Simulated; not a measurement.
The same ligand exchange along the group B, Al, Ga.

Calculated with an electronic-structure code (gas phase, PBE0-D4/def2-TZVP geometries, no zero-point term in ΔE). CCSD(T)/CBS is the MP2 limit (def2-TZVPP, def2-QZVPP) plus CCSD(T) − MP2 in def2-TZVPP, frozen cores. This one scheme is used for every species. Functionals use def2-TZVPP. For Ga, Se outer-core shells are correlated without core-valence functions, which leaves a few kJ/mol of doubt a bond. Scalar relativity is left out up to krypton. Each species was taken in one conformer, which may not be the lowest.

```csv
reaction,ωB97X-V (kJ/mol),CCSD(T)/def2-SVP (kJ/mol),r2SCAN-D4 (kJ/mol),CCSD(T)/CBS(def2) (kJ/mol)
`FBO[SiH3]` + `C[SeH]` → `C[Se]BF` + `O[SiH3]`,79,96,73,74
`[F][AlH][O][SiH3]` + `C[SeH]` → `C[Se][AlH][F]` + `O[SiH3]`,51,60,46,47
`[F][GaH][O][SiH3]` + `C[SeH]` → `C[Se][GaH][F]` + `O[SiH3]`,-24,-10,-32,-30
```

Largest T1 diagnostic: 0.014, for `[F][GaH][O][SiH3]`.

Wall-clock times of runs on species here: PBE0-D4/def2-TZVP vibrational analysis (8 runs), 22 s to 2.2 min each. They ran on 2 to 4 threads of AMD EPYC 7R13 (where recorded), plus one NVIDIA H100 GPU for one of the runs. Some shared hosts and GPUs; development build.
